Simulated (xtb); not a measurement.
Here is a job for xtb.
```
$ xtb mol.xyz --gfn 2 --chrg -1 --opt vtight --json

# file mol.xyz
2

N      0.09509327     0.01578450    -0.65922788
O     -0.07359462     0.04663798     0.63207436
```

Question: Estimate the total energy at the end of the optimisation that GFN2-xTB (xtb) returns for this input.

Answer: -7.0073 Eh. This is for the closed-shell setting (no `--uhf`), though the ground state of NO⁻ is a triplet, as in O₂.

Question: Predict the HOMO-LUMO gap from GFN2-xTB.

Answer: 0.00 eV. The HOMO and LUMO are the two degenerate π* orbitals, which hold one electron each through electronic smearing, so this is no excitation gap of the triplet ground state.
